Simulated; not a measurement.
H6NSi2, charge -1, singlet, geometry from GFN2-xTB (a state made from the parent by changing its charge) (a gas-phase anion, which may not be bound at this level); MP2/aug-cc-pVDZ.

The program was given this input:
Input:
```yaml
crystal:
  periodic: [false, false, false]
  atoms:
    - {symbol: Si, position_ang: [1.53872972, -0.17008738, 0.14129565]}
    - {symbol: N, position_ang: [-0.00530870, -0.21121775, -0.48263401]}
    - {symbol: Si, position_ang: [-1.53718298, 0.23162761, -0.00067579]}
    - {symbol: H, position_ang: [2.46243016, -0.79758725, -0.84774160]}
    - {symbol: H, position_ang: [2.15455510, 1.17085418, 0.42492923]}
    - {symbol: H, position_ang: [1.81545618, -0.90256635, 1.42366662]}
    - {symbol: H, position_ang: [-2.13681352, -0.46496800, 1.18802558]}
    - {symbol: H, position_ang: [-2.48402404, -0.06157075, -1.11544034]}
    - {symbol: H, position_ang: [-1.79609733, 1.67279906, 0.33632047]}
basis:
  gaussian:
    orbitals: aug-cc-pVDZ
total_charge: -1
magnetization: {spin_polarized: false}
correlation: {method: mp2, electrons: outside_noble_gas}
accuracy: high
```

Output, abridged:

```
Functional definition: HF
2686 factors; integrals over basis functions are off by at most 3.5e-9 eV
mean field evaluation 1: about -17299.5739 eV, gradient 2.8e1 eV
mean field evaluation 2: about -17299.6011 eV, gradient 2.8e1 eV
mean field evaluation 4: about -17301.8520 eV, gradient 4.0e0 eV
mean field evaluation 8: about -17301.9105 eV, gradient 1.4e-1 eV
mean field -17301.91074047 eV, -635.8334920559 hartree, gradient 1.7e-8 eV, S^2 0.000000; 0 other end points of the search recorded, 0 dependent functions left out
11 core orbitals not correlated
reference -17301.91074047 eV, -635.8334920559 hartree; 10, 10 occupied and 110, 110 virtual orbitals, 2686 factors
second order -11.34590919 eV of doubles, -0.00000000 eV of singles
Total energy: -17313.25664965 eV, -636.2504465279 hartree
```
